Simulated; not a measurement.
`C[O][Al]([SH])[Br]` + `[CH3][InH][Cl]` → `C[O][AlH][Br]` + `[CH3][In]([SH])[Cl]`  (redistribution)

Calculated with an electronic-structure code (gas phase, PBE0-D4/def2-TZVP geometries, no zero-point term in ΔE). CCSD(T)/CBS is the MP2 limit (def2-TZVPP, def2-QZVPP) plus CCSD(T) − MP2 in def2-TZVPP, frozen cores. DFT in def2-TZVPP. B3LYP here is the variant with VWN-RPA as its local correlation; programs differ in this. HSE06 is defined as in plane-wave codes. def2 core potentials past Kr. For Br, In outer-core shells are correlated without core-valence functions, which leaves a few kJ/mol of doubt a bond. Scalar relativity is left out up to krypton. One conformer a species, not always the lowest.

Q: Is it downhill or uphill in electronic energy at CCSD(T)/CBS, and by how much? (Best estimate.)

A: the program gave: Uphill: ΔE = +2.8 kcal/mol.

Q: What do these levels give: LDA (SPW92), r2SCAN-D4, B97M-V, PBE0-D4, B3LYP-D4, BHLYP-D4, ωB97M-V, HSE06, MP2/def2-SVP, CCSD(T)/def2-SVP, SCS-MP2/def2-TZVPP, CCSD/def2-TZVPP? (An estimate is asked.)

A: Computed: LDA (SPW92) 3.8, r2SCAN-D4 3.9, B97M-V 3.2, PBE0-D4 3.6, B3LYP-D4 3.0, BHLYP-D4 3.2, ωB97M-V 3.6, HSE06 3.3, MP2/def2-SVP 1.9, CCSD(T)/def2-SVP 1.9, SCS-MP2/def2-TZVPP 2.7, CCSD/def2-TZVPP 3.5 kcal/mol.

Largest T1 diagnostic among the species: 0.012.

At CCSD(T), def2-SVP lies −1.0 kcal/mol from the extrapolated value and def2-TZVPP +0.4 kcal/mol. From BLYP to BHLYP (50 % exact exchange), in def2-TZVPP and without D4, ΔE moves by +1.1 kcal/mol. Leaving LDA and LC-ωPBE aside and taking each functional with its dispersion term where it has one, the values, not all of them listed here, spread over 1.6 kcal/mol, from BLYP-D4 to r2SCAN0-D4. LDA lies +0.9 kcal/mol from PBE without D4.

Wall-clock times of runs on species here (7 to 9 atoms): BLYP-D4/def2-TZVPP single point (4 runs), 1.6 to 2.3 s each; PBE0-D4/def2-TZVPP single point (4 runs), 2.5 to 3.5 s each; B3LYP-D4/def2-TZVPP single point (4 runs), 3.6 to 4.9 s each; B97M-V/def2-TZVPP single point (4 runs), 7 to 10 s each; MP2/def2-QZVPP single point (4 runs), 7.5 to 19 s each; PBE0-D4/def2-TZVP vibrational analysis (4 runs), 69 s to 2.3 min each. They ran on 4 threads of Arm Neoverse V1 or Arm Neoverse V2 (where recorded). Some hosts were shared, and the program was a development build.
